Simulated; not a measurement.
CH5FOSiTe, SMILES `OC[Te][SiH2]F`. Charge 0, multiplicity 1. Te: def2 effective core potential.

```json
{"atom": "O1", "x (Å)": "-0.771", "y (Å)": "-1.262", "z (Å)": "-1.916"}
{"atom": "C2", "x (Å)": "0.275", "y (Å)": "-0.485", "z (Å)": "-1.455"}
{"atom": "Te3", "x (Å)": "1.093", "y (Å)": "-1.158", "z (Å)": "0.471"}
{"atom": "Si4", "x (Å)": "0.091", "y (Å)": "0.704", "z (Å)": "1.731"}
{"atom": "F5", "x (Å)": "1.016", "y (Å)": "2.011", "z (Å)": "1.769"}
{"atom": "H6", "x (Å)": "-1.510", "y (Å)": "-1.194", "z (Å)": "-1.305"}
{"atom": "H7", "x (Å)": "0.018", "y (Å)": "0.569", "z (Å)": "-1.320"}
{"atom": "H8", "x (Å)": "1.096", "y (Å)": "-0.574", "z (Å)": "-2.162"}
{"atom": "H9", "x (Å)": "-0.138", "y (Å)": "0.286", "z (Å)": "3.133"}
{"atom": "H10", "x (Å)": "-1.169", "y (Å)": "1.103", "z (Å)": "1.053"}
```

Task: What are the harmonic wavenumbers in cm⁻¹ at PBE0-D4/def2-TZVP (finite differences of forces, unscaled)? (An estimate is asked.)

Result: The calculation gave: 25, 49, 127, 184, 249, 350, 380, 516, 526, 754, 819, 857, 880, 922, 1105, 1164, 1261, 1385, 1479, 2215, 2251, 3062, 3166, 3847.

Task: Is this a minimum?

Result: Yes, all 24 modes are real.

Task: Give the ideal-gas thermochemistry at 298.15 K and 1 bar (rigid rotor, harmonic oscillator; point group C1, symmetry number 1).

Result: Zero-point energy 164.9 kJ/mol; H(298) − E = 188.0 kJ/mol; entropy 390.4 J/(mol·K), of which translation 175.4, rotation 120.8, vibration 94.2; G(298) − E = 71.6 kJ/mol. Modes under 100 cm⁻¹ are hindered rotations or soft bends, so the harmonic entropy is rough.

Task: And at 400, 500, 600, 800 and 1000 K?

Result: 
```json
{"T (K)": "400", "H − E (kJ/mol)": "200.4", "S (J/mol/K)": "426.0", "G − E (kJ/mol)": "30.0"}
{"T (K)": "500", "H − E (kJ/mol)": "214.2", "S (J/mol/K)": "456.8", "G − E (kJ/mol)": "-14.2"}
{"T (K)": "600", "H − E (kJ/mol)": "229.4", "S (J/mol/K)": "484.4", "G − E (kJ/mol)": "-61.3"}
{"T (K)": "800", "H − E (kJ/mol)": "262.7", "S (J/mol/K)": "532.3", "G − E (kJ/mol)": "-163.1"}
{"T (K)": "1000", "H − E (kJ/mol)": "299.1", "S (J/mol/K)": "572.8", "G − E (kJ/mol)": "-273.7"}
```

Wall-clock times of runs on this molecule (10 atoms): PBE0-D4/def2-TZVP relaxation, 67 s; PBE0-D4/def2-TZVP vibrational analysis, 2.5 min. They ran on 4 threads of Arm Neoverse V2. The hosts were shared with other jobs. The program was a development build.
